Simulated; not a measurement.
Q: These are the eigenvalues of the occupied orbitals of an atom or ion with whole-number occupations (hartree). All-electron calculation, scalar-relativistic Kohn-Sham, LDA (Slater exchange, Perdew-Wang correlation), spin-polarised, spherical densities, point nucleus. Program: a radial shooting solver on a logarithmic mesh with Libxc functionals.

orbital  eigenvalue
1s down   -4042.021
1s up     -4042.021
2s up     -749.7995
2s down   -749.7989
2p up     -627.4475
2p down   -627.4470
3s up     -188.1204
3s down   -188.1201
3p up     -153.9814
3p down   -153.9811
3d up     -123.3979
3d down   -123.3974
4s up     -47.47514
4s down   -47.47460
4p up     -36.31677
4p down   -36.31622
4d up     -24.76857
4d down   -24.76794
4f up     -12.39555
4f down   -12.39488
5s up     -10.69167
5s down   -10.68998
5p up      -7.28060
5p down    -7.27893
5d up      -3.62105
5d down    -3.61917
6s up      -1.97424
6s down    -1.96638
6p up      -1.13690
6p down    -1.12413
7s up      -0.38431
7s down    -0.37125
6d up      -0.36344

Which element is it, and in what charge state? The configuration may be excited. Open shells, if any, are filled with parallel spins first.

A: Z = 90, thorium, charge +1: Th+ in [Rn] 6d1 7s2. The list shows which subshells hold electrons but not how many an open one holds; the 1s level, -4042 hartree, gives Z - s = 89.9 by -(Z - s)^2/2, which with screening and relativity narrows Z to a few neighbours, and the depths of the outer levels then fix element, charge and occupations together.

Cost: the run behind this took 0.46 s of wall time on one thread (processor not recorded).
